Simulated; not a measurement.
Reactions of CH7AlSi2 (`[SiH3][CH]1[AlH][SiH2]1`).

Calculated with an electronic-structure code (gas phase, PBE0-D4/def2-TZVP geometries, no zero-point term in ΔE). CCSD(T)/CBS is the MP2 limit (def2-TZVPP, def2-QZVPP) plus CCSD(T) − MP2 in def2-TZVPP, frozen cores. This one scheme is used for every species. One conformer a species, not always the lowest. Close contacts that the SMILES don't draw, and that count in the energies: H···Al 1.90 Å in `[SiH3][CH]1[AlH][SiH2]1`.

(1) Order these by ΔE at CCSD(T)/CBS, lowest first. (Estimate.)
A. `[SiH3][CH]1[AlH][SiH2]1` + `CC[SiH2]F` → `CC([SiH3])[SiH2]F` + `[CH2]1[AlH][SiH2]1`
B. `[SiH3][CH]1[AlH][SiH2]1` + `CC(Cl)Cl` → `[SiH3]C(Cl)Cl` + `C[CH]1[AlH][SiH2]1`
C. `[SiH3][CH]1[AlH][SiH2]1` + `CB1CN1` → `CB1CN1[SiH3]` + `[CH2]1[AlH][SiH2]1`
D. `[SiH3][CH]1[AlH][SiH2]1` + `COC1CO1` → `[SiH3]OC1CO1` + `C[CH]1[AlH][SiH2]1`
E. `[SiH3][CH]1[AlH][SiH2]1` + `[OH][Al]([OH])[Cl]` → `[OH][Al]([Cl])[O][SiH3]` + `[CH2]1[AlH][SiH2]1`
F. `[SiH3][CH]1[AlH][SiH2]1` + `CO[SiH](N)N` → `N[SiH](N)O[SiH3]` + `C[CH]1[AlH][SiH2]1`
G. `[SiH3][CH]1[AlH][SiH2]1` + `C=NCS` → `C=NCS[SiH3]` + `[CH2]1[AlH][SiH2]1`

Largest T1 diagnostic: 0.014, for `[SiH3][CH]1[AlH][SiH2]1`.

Results:

(1) F (-0.99 eV), D (-0.64 eV), E (-0.53 eV), C (-0.18 eV), G (-0.03 eV), A (+0.58 eV), B (+0.99 eV).

Wall times of runs on species here: PBE0-D4/def2-TZVP vibrational analysis (11 runs), 74 s to 4.3 min each. They ran on 2 to 4 threads of various AMD EPYC, Arm Neoverse and Intel Xeon processors (where recorded), plus one NVIDIA H100 GPU for one of the runs. Some shared hosts and GPUs; development build.
